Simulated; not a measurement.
Four-centre ligand exchange

Start structure (AlSiH₅OF₂, closed shell), relaxed at PBE0-D4/def2-TZVP:

```xyz
10
angstrom
Al -1.6673 -0.1241 0.0503
H -2.3875 -1.0225 1.1194
F -2.1528 -0.2730 -1.5324
F -1.1356 1.3905 0.5316
H 0.3158 -1.4000 -0.8207
O 0.1600 -0.7226 -0.1555
Si 1.4526 0.3659 0.1490
H 2.6533 -0.4467 -0.1666
H 1.3945 0.7054 1.5792
H 1.3671 1.5269 -0.7543
```

The step: AlHF₂ ([F][AlH][F]) + SiH₄O ([OH][SiH3]) → AlSiH₃OF₂ ([F][Al]([F])[O][SiH3]) + H₂; bonds formed: H2–H5; dative contacts that become bonds: Al1–O6; bonds broken: Al1–H2, H5–O6. Basis: def2-TZVPP and def2-QZVPP; cores frozen in the correlated methods. Extrapolation: Hartree–Fock as exp(−7.88 √X), correlation as X^−2.97. Energies below are by CCSD(T) at an estimated basis limit (MP2 extrapolated from triple and quadruple zeta, plus CCSD(T) − MP2 in triple zeta).

Task: What are the electronic barrier and the energy of the step, from the start structure to the end structure? (An estimate is asked for; the value comes from the calculation.)

Result: By the calculation: Barrier 0.852 eV; step energy -0.374 eV (downhill); reverse barrier, their difference, 1.226 eV. Barrier and step energy count from the start structure, the reverse barrier from the end structure.

The saddle point: One imaginary mode of 1213i cm⁻¹.
| pair | start (Å) | saddle (Å) | end (Å) |
| --- | --- | --- | --- |
| Al1–O6 | 1.93 | 1.81 | 1.66 |
| H2–H5 | 3.35 | 1.11 | 0.76 |
| Al1–H2 | 1.57 | 1.72 | 2.17 |
| H5–O6 | 0.96 | 1.19 | 2.80 |

Zero-point energy (harmonic, PBE0-D4): ZPE is 1.453 eV at the start and 1.340 eV at the saddle, so the barrier goes from 0.852 to 0.740 eV.

T1 diagnostic: at most 0.013.

The step is the kind of ligand exchange by which a precursor binds to a hydroxyl group, or is hydrolysed, in atomic layer deposition of oxides.

Labels in which every atom is bracketed show which atoms are joined, not bond orders.

For scale, one of the runs: CCSD(T)/def2-TZVPP, 247 basis functions, launched by `dft run in.yaml --threads 4 --pin off --events-out ev --progress --plain --max-ram 9574MiB`. Time: 2.7 min of wall clock on 4 CPU threads of an Arm Neoverse V1; the host was shared. Peak host memory: 5 GiB.
